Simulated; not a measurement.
Born–Oppenheimer molecular dynamics of H$_{8}$N$_{2}$OSi (12 atoms, charge 0, multiplicity 1). It starts at the highest image of a converged band, a first-order saddle point between two minima.

Method: RKS PBE0-D4/def2-SVP.

```
ensemble                      : NVE (velocity Verlet)
time step                     : 0.5 fs
steps asked                   : 200
starting velocities drawn for : 100 K
seed                          : 7596
```

Frames 5 fs apart, positions in Å.

Velocities at 10.0 fs (Å/ps):

```
Si -3.19 -0.63 -0.74
O 2.63 -2.07 2.22
H 2.50 -2.19 2.09
H 3.76 15.43 5.48
N -0.44 -1.11 1.23
H 8.46 24.21 -26.50
N 2.83 2.33 -1.19
H -5.54 -6.58 10.13
H 5.25 3.33 -1.36
H 1.96 -3.82 -8.57
H -5.53 3.31 5.97
H 3.05 -0.28 -2.55
```

```xyz
12
Properties=species:S:1:pos:R:3 time_fs=10.0 energy_less_start_eV=-0.021 T=116
Si 0.428 -0.491 0.045
O -1.458 -0.162 -0.429
H 0.568 -1.662 -0.901
H 1.953 -0.357 0.350
N -0.112 -0.511 1.646
H -0.651 1.029 -1.020
N 0.386 1.181 -0.889
H -1.882 -0.799 -1.020
H 0.565 -0.606 2.395
H -1.072 -0.620 1.916
H 0.937 1.185 -1.734
H 0.615 1.987 -0.312
12
Properties=species:S:1:pos:R:3 time_fs=15.0 energy_less_start_eV=-0.087 T=168
Si 0.409 -0.495 0.039
O -1.442 -0.176 -0.419
H 0.562 -1.655 -0.903
H 1.920 -0.281 0.376
N -0.108 -0.516 1.658
H -0.625 1.157 -1.143
N 0.401 1.195 -0.895
H -1.889 -0.839 -0.947
H 0.568 -0.591 2.400
H -1.098 -0.642 1.876
H 0.959 1.216 -1.766
H 0.643 2.002 -0.317
12
Properties=species:S:1:pos:R:3 time_fs=20.0 energy_less_start_eV=-0.190 T=247
Si 0.382 -0.499 0.032
O -1.418 -0.196 -0.410
H 0.545 -1.638 -0.939
H 1.835 -0.228 0.380
N -0.102 -0.522 1.677
H -0.559 1.284 -1.182
N 0.420 1.220 -0.915
H -1.870 -0.924 -0.856
H 0.538 -0.589 2.461
H -1.078 -0.656 1.858
H 0.998 1.256 -1.735
H 0.679 2.011 -0.328
12
Properties=species:S:1:pos:R:3 time_fs=25.0 energy_less_start_eV=-0.278 T=315
Si 0.343 -0.501 0.025
O -1.387 -0.223 -0.404
H 0.537 -1.625 -0.985
H 1.825 -0.214 0.355
N -0.093 -0.528 1.697
H -0.551 1.396 -1.205
N 0.442 1.257 -0.939
H -1.810 -1.018 -0.738
H 0.488 -0.600 2.519
H -1.085 -0.668 1.899
H 1.096 1.281 -1.746
H 0.729 2.014 -0.309
12
Properties=species:S:1:pos:R:3 time_fs=30.0 energy_less_start_eV=-0.285 T=321
Si 0.301 -0.500 0.021
O -1.353 -0.254 -0.399
H 0.536 -1.607 -0.993
H 1.831 -0.247 0.293
N -0.091 -0.537 1.719
H -0.480 1.489 -1.263
N 0.467 1.303 -0.965
H -1.740 -1.107 -0.618
H 0.498 -0.620 2.539
H -1.061 -0.663 1.955
H 1.119 1.286 -1.723
H 0.780 1.990 -0.288
12
Properties=species:S:1:pos:R:3 time_fs=35.0 energy_less_start_eV=-0.201 T=256
Si 0.269 -0.497 0.021
O -1.329 -0.287 -0.401
H 0.523 -1.625 -0.969
H 1.771 -0.295 0.223
N -0.090 -0.547 1.740
H -0.432 1.612 -1.363
N 0.490 1.347 -0.983
H -1.694 -1.173 -0.511
H 0.577 -0.644 2.498
H -1.064 -0.649 2.021
H 1.174 1.284 -1.762
H 0.831 1.998 -0.267
12
Properties=species:S:1:pos:R:3 time_fs=40.0 energy_less_start_eV=-0.163 T=226
Si 0.251 -0.496 0.027
O -1.330 -0.317 -0.411
H 0.486 -1.697 -0.922
H 1.740 -0.289 0.202
N -0.087 -0.559 1.753
H -0.334 1.757 -1.415
N 0.511 1.385 -1.001
H -1.693 -1.202 -0.438
H 0.655 -0.670 2.428
H -1.031 -0.634 2.111
H 1.202 1.289 -1.720
H 0.862 2.033 -0.310
12
Properties=species:S:1:pos:R:3 time_fs=45.0 energy_less_start_eV=-0.180 T=239
Si 0.246 -0.502 0.039
O -1.359 -0.337 -0.432
H 0.447 -1.766 -0.820
H 1.762 -0.211 0.229
N -0.076 -0.568 1.754
H -0.273 1.896 -1.461
N 0.525 1.417 -1.014
H -1.742 -1.224 -0.406
H 0.709 -0.694 2.391
H -0.975 -0.632 2.211
H 1.285 1.279 -1.708
H 0.911 2.103 -0.344
12
Properties=species:S:1:pos:R:3 time_fs=50.0 energy_less_start_eV=-0.159 T=223
Si 0.247 -0.512 0.055
O -1.402 -0.348 -0.459
H 0.455 -1.810 -0.684
H 1.728 -0.115 0.251
N -0.053 -0.575 1.753
H -0.194 1.948 -1.517
N 0.540 1.453 -1.024
H -1.799 -1.220 -0.407
H 0.733 -0.694 2.372
H -0.926 -0.651 2.268
H 1.289 1.264 -1.672
H 0.947 2.107 -0.373
12
Properties=species:S:1:pos:R:3 time_fs=55.0 energy_less_start_eV=-0.087 T=168
Si 0.244 -0.525 0.072
O -1.437 -0.349 -0.487
H 0.524 -1.866 -0.589
H 1.667 -0.045 0.235
N -0.025 -0.581 1.760
H -0.167 1.966 -1.589
N 0.551 1.484 -1.032
H -1.847 -1.220 -0.430
H 0.781 -0.665 2.378
H -0.902 -0.689 2.238
H 1.303 1.225 -1.690
H 0.978 2.114 -0.332
12
Properties=species:S:1:pos:R:3 time_fs=60.0 energy_less_start_eV=-0.034 T=126
Si 0.231 -0.539 0.086
O -1.449 -0.344 -0.511
H 0.592 -1.888 -0.548
H 1.671 -0.015 0.188
N 0.004 -0.583 1.778
H -0.146 1.988 -1.593
N 0.560 1.510 -1.046
H -1.868 -1.214 -0.472
H 0.798 -0.607 2.393
H -0.912 -0.757 2.193
H 1.297 1.204 -1.667
H 0.954 2.102 -0.338
12
Properties=species:S:1:pos:R:3 time_fs=65.0 energy_less_start_eV=-0.067 T=152
Si 0.212 -0.554 0.094
O -1.434 -0.337 -0.526
H 0.589 -1.857 -0.554
H 1.675 -0.047 0.132
N 0.022 -0.582 1.799
H -0.154 2.047 -1.584
N 0.557 1.524 -1.062
H -1.860 -1.199 -0.534
H 0.795 -0.541 2.455
H -0.869 -0.836 2.187
H 1.329 1.213 -1.654
H 0.945 2.139 -0.329
```

Of the whole run (100 fs, mean temperature of the second half 235 K): The conserved energy stayed within 0.036 meV per atom of its start (net change 0.01 meV per atom), so the integration is sound. The system heated up, since it started high on the potential surface and ran downhill. A run of 0.1 ps of so small a system gives no equilibrium averages. The orbitals stay closed-shell, which can raise the energy where a bond breaks towards radicals; this wasn't checked here.

The run took 12 min on 2 threads of Arm Neoverse N1 (shared host), peak memory 0.2 GiB.
